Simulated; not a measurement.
Input (B3LYP-D3(BJ)/def2-TZVP):

Input:
```yaml
crystal:
  periodic: [false, false, false]
  atoms:
    - {symbol: Ti, position_ang: [-0.15558361, -0.32019306, -0.27334524]}
    - {symbol: O, position_ang: [1.23262467, 0.36441761, -0.85004056]}
    - {symbol: O, position_ang: [-1.05514962, -0.05834553, 1.08700849]}
basis:
  gaussian:
    orbitals: def2-TZVP
hamiltonian:
  xc: b3lyp
  dispersion: d3bj
total_charge: -1
magnetization: {spin_polarized: true, initial_magnetization: 1}
relax: {f_tol: 0.002, max_steps: 150}
```

Output:

```
Functional definition: B3LYP
integrals: 0.03 GiB planned
765 factors; their error is unknown
mean field: 0.43 GiB planned
mean field evaluation 1: about -27209.3895 eV, gradient 3.2e1 eV
mean field evaluation 2: about -26991.3895 eV, gradient 2.7e2 eV
mean field evaluation 4: about -27213.1298 eV, gradient 6.6e0 eV
mean field evaluation 8: about -27213.2913 eV, gradient 1.5e-1 eV
mean field evaluation 16: about -27213.3982 eV, gradient 6.1e-4 eV
mean field -27213.39820608 eV, -1000.0739381696 hartree, gradient 3.3e-5 eV, S^2 0.751723; 2 other end points of the search recorded, 0 dependent functions left out
the calculation of the forces begins
reference -27213.39840287 eV, -1000.0739454015 hartree; 20, 19 occupied and 87, 88 virtual orbitals, 765 factors
relax step   1: F+E_penalty+E_count = -27213.46797553 eV  Δ(F+E_penalty+E_count) = +0.000e0 eV  max|allowed force component| = 2.645e0 eV/Å  Δτ_max = 0.0000 Å  (61 SCF iters, accepted)
these checks for a lower state are left out or cut short: starts, cluster_reference, orbital_swaps, neighbouring_geometries, increment
integrals: 0.03 GiB planned
765 factors; their error is unknown
mean field: 0.43 GiB planned
mean field evaluation 32: about -27213.3024 eV, gradient 5.8e0 eV
mean field -27213.68458720 eV, -1000.0844624815 hartree, gradient 2.3e-5 eV, S^2 0.752524; 0 other end points of the search recorded, 0 dependent functions left out
the calculation of the forces begins
reference -27213.68478594 eV, -1000.0844697853 hartree; 20, 19 occupied and 87, 88 virtual orbitals, 765 factors
relax step   2: F+E_penalty+E_count = -27213.75469070 eV  Δ(F+E_penalty+E_count) = -2.867e-1 eV  max|allowed force component| = 6.708e-1 eV/Å  Δτ_max = 0.0895 Å  (47 SCF iters, accepted)
these checks for a lower state are left out or cut short: starts, cluster_reference, orbital_swaps, neighbouring_geometries, increment
integrals: 0.03 GiB planned
765 factors; their error is unknown
mean field: 0.43 GiB planned
mean field -27213.74219641 eV, -1000.0865795812 hartree, gradient 2.1e-5 eV, S^2 0.753288; 0 other end points of the search recorded, 0 dependent functions left out
the calculation of the forces begins
reference -27213.74239299 eV, -1000.0865868051 hartree; 20, 19 occupied and 87, 88 virtual orbitals, 765 factors
relax step   3: F+E_penalty+E_count = -27213.81324674 eV  Δ(F+E_penalty+E_count) = -5.856e-2 eV  max|allowed force component| = 8.866e-1 eV/Å  Δτ_max = 0.1009 Å  (47 SCF iters, accepted)
these checks for a lower state are left out or cut short: starts, cluster_reference, orbital_swaps, neighbouring_geometries, increment
integrals: 0.03 GiB planned
765 factors; their error is unknown
mean field: 0.43 GiB planned
mean field -27213.76401455 eV, -1000.0873813830 hartree, gradient 1.5e-5 eV, S^2 0.752764; 0 other end points of the search recorded, 0 dependent functions left out
the calculation of the forces begins
reference -27213.76421004 eV, -1000.0873885670 hartree; 20, 19 occupied and 87, 88 virtual orbitals, 765 factors
relax step   4: F+E_penalty+E_count = -27213.83503474 eV  Δ(F+E_penalty+E_count) = -2.179e-2 eV  max|allowed force component| = 8.892e-2 eV/Å  Δτ_max = 0.0249 Å  (42 SCF iters, accepted)
these checks for a lower state are left out or cut short: starts, cluster_reference, orbital_swaps, neighbouring_geometries, increment
integrals: 0.03 GiB planned
765 factors; their error is unknown
mean field: 0.43 GiB planned
mean field evaluation 64: about -27213.7644 eV, gradient 1.7e-5 eV
mean field -27213.76435889 eV, -1000.0873940371 hartree, gradient 1.7e-5 eV, S^2 0.752727; 0 other end points of the search recorded, 0 dependent functions left out
the calculation of the forces begins
reference -27213.76455411 eV, -1000.0874012114 hartree; 20, 19 occupied and 87, 88 virtual orbitals, 765 factors
relax step   5: F+E_penalty+E_count = -27213.83543216 eV  Δ(F+E_penalty+E_count) = -3.974e-4 eV  max|allowed force component| = 1.046e-2 eV/Å  Δτ_max = 0.0045 Å  (42 SCF iters, accepted)
these checks for a lower state are left out or cut short: starts, cluster_reference, orbital_swaps, neighbouring_geometries, increment
integrals: 0.03 GiB planned
765 factors; their error is unknown
mean field: 0.43 GiB planned
mean field -27213.76433836 eV, -1000.0873932829 hartree, gradient 2.3e-5 eV, S^2 0.752729; 0 other end points of the search recorded, 0 dependent functions left out
the calculation of the forces begins
reference -27213.76453352 eV, -1000.0874004547 hartree; 20, 19 occupied and 87, 88 virtual orbitals, 765 factors
relax step   6: F+E_penalty+E_count = -27213.83543490 eV  Δ(F+E_penalty+E_count) = -2.748e-6 eV  max|allowed force component| = 9.997e-3 eV/Å  Δτ_max = 0.0022 Å  (33 SCF iters, accepted)
these checks for a lower state are left out or cut short: starts, cluster_reference, orbital_swaps, neighbouring_geometries, increment
integrals: 0.03 GiB planned
765 factors; their error is unknown
mean field: 0.43 GiB planned
mean field -27213.76435912 eV, -1000.0873940455 hartree, gradient 2.4e-5 eV, S^2 0.752724; 0 other end points of the search recorded, 0 dependent functions left out
the calculation of the forces begins
reference -27213.76455429 eV, -1000.0874012181 hartree; 20, 19 occupied and 87, 88 virtual orbitals, 765 factors
relax step   7: F+E_penalty+E_count = -27213.83544572 eV  Δ(F+E_penalty+E_count) = -1.082e-5 eV  max|allowed force component| = 7.023e-5 eV/Å  Δτ_max = 0.0010 Å  (33 SCF iters, accepted)
integrals: 0.03 GiB planned
765 factors; their error is unknown
mean field: 0.43 GiB planned
mean field evaluation 96: about -27213.7644 eV, gradient 2.8e-3 eV
mean field -27213.76435912 eV, -1000.0873940455 hartree, gradient 2.4e-5 eV, S^2 0.752724; 1 other end points of the search recorded, 0 dependent functions left out
the calculation of the forces begins
reference -27213.76455429 eV, -1000.0874012181 hartree; 20, 19 occupied and 87, 88 virtual orbitals, 765 factors
Total energy: -27213.83564090 eV, -1000.0900136026 hartree
Atom 0 at    -0.217609    -0.440339    -0.372830 Å, force     0.000034     0.000070     0.000060 eV/Å
Atom 1 at     1.182478     0.409492    -0.731583 Å, force     0.000015    -0.000029    -0.000057 eV/Å
Atom 2 at    -0.942978     0.016726     1.068035 Å, force    -0.000050    -0.000042    -0.000004 eV/Å
Dipole moment:    -0.224770    -0.435370    -0.360487 e Å
```

The spin state was set by rule; other spins were not relaxed.
